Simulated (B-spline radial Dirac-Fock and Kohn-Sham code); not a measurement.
How the binding energies of Ge³⁺ add up

System: Ge³⁺ in the configuration 1s2 2s2 2p6 3s2 3p6 3d10 4s1, inside a Watson sphere of charge -3 and radius 2.4 Å (a model of the Madelung potential; inside it an electron's potential energy is raised by 18.0 eV); nuclear rms radius 4.0742 fm (A = 74).

Model: Dirac-Fock (average of configuration) total-energy differences with a finite nucleus, the Breit interaction including its frequency dependence, and self-energy and vacuum-polarisation corrections. Program: a radial B-spline solver. Correlation energy is missing from these numbers. Energies are counted from the vacuum level. Subshells whose hole state is unreliable or did not converge are left out.

All terms are in eV, carry their sign (relaxation lowers the binding energy) and add up to the binding energy; ⟨r⟩ is the mean radius of the orbital in the initial state.

```tsv
subshell	−ε (Koopmans)	relaxation	Gaunt	retardation	QED	binding energy	⟨r⟩ (bohr)
K	11202.1	-48.07	-16.16	1.07	-7.28	11131.7	0.047
L1	1470.5	-23.36	-1.14	0.03	-0.78	1445.3	0.209
L2	1304.0	-25.40	-2.15	0.23	0.09	1276.7	0.181
L3	1271.7	-25.02	-1.50	0.25	0.02	1245.5	0.185
M2	160.6	-5.13	-0.24	0.03	0.01	155.3	0.639
M3	156.1	-4.95	-0.14	0.03	0.00	151.0	0.649
M4	59.76	-4.62	-0.01	0.00	0.01	55.13	0.713
M5	59.10	-4.55	0.02	0.00	0.01	54.58	0.718
N1	26.73	-0.10	-0.01	0.00	-0.01	26.60	1.897
```

For the deepest level, K (1s), the Breit terms make up -0.136 % of the binding energy, QED -0.065 % and orbital relaxation -0.432 %.

Spin-orbit splittings: 2p 31.26 eV, 3p 4.29 eV, 3d 0.55 eV.

Values without a named source are computed, but for edge energies of neutral atoms, which are taken from tables.
